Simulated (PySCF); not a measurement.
A structure optimised at PBE-D3(BJ)/def2-SVP, used in a PySCF frequency run:

```xyz
14

C     -2.5890    -0.5008     0.0114
C     -1.4667    -0.0330     0.9514
C     -0.1203    -0.1558     0.3248
N      0.8878    -0.8522     0.7999
C      1.8780    -0.7208    -0.3478
B      0.8938     0.4723    -0.6821
F      1.1197     1.7411    -1.0287
H     -3.5808    -0.3639     0.4852
H     -2.4781    -1.5745    -0.2417
H     -2.5824     0.0715    -0.9384
H     -1.4729    -0.6110     1.8995
H     -1.6300     1.0363     1.2114
H      2.9188    -0.5249    -0.0175
H      1.8521    -1.6369    -0.9676
```
Charge 0, spin multiplicity 1.

### Question
Write its SMILES and formula.

### Answer
CCC1=NCB1F, C₄H₇BFN

### Question
What are its rotational constants (standard atomic weights)?

### Answer
4.2445, 1.8146, 1.4285 GHz
